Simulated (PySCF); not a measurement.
## From orbital energies to the Hartree-Fock energy

System: ethylammonium, CH₃CH₂NH₃⁺ (C₂H₈N), charge +1, singlet, geometry from GFN2-xTB. Level: HF/6-31G** (PySCF). Sums are taken with unrounded values, so a last digit can differ.

Occupied orbital energies (Eh, each doubly occupied): -15.90914, -11.48526, -11.40356, -1.52231, -1.22808, -1.06464, -0.98131, -0.97106, -0.86143, -0.80652, -0.72991, -0.71617, -0.69764. One-electron energy -353.28388 Eh, nuclear repulsion 90.38623 Eh.

Q: Work out the total energy, and say why twice the sum of orbital energies isn't the electronic energy.

A: Twice the sum of the occupied levels is -96.75412 Eh. It holds the one-electron energy once and the electron-electron energy twice, since each pair is counted from both sides: 2Σε = E1 + 2 E2. So E2 = (-96.75412 - (-353.28388))/2 = 128.26488 Eh, and E = E1 + E2 + E_nuc = -134.63277 Eh. PySCF's converged energy is -134.63276 Eh.
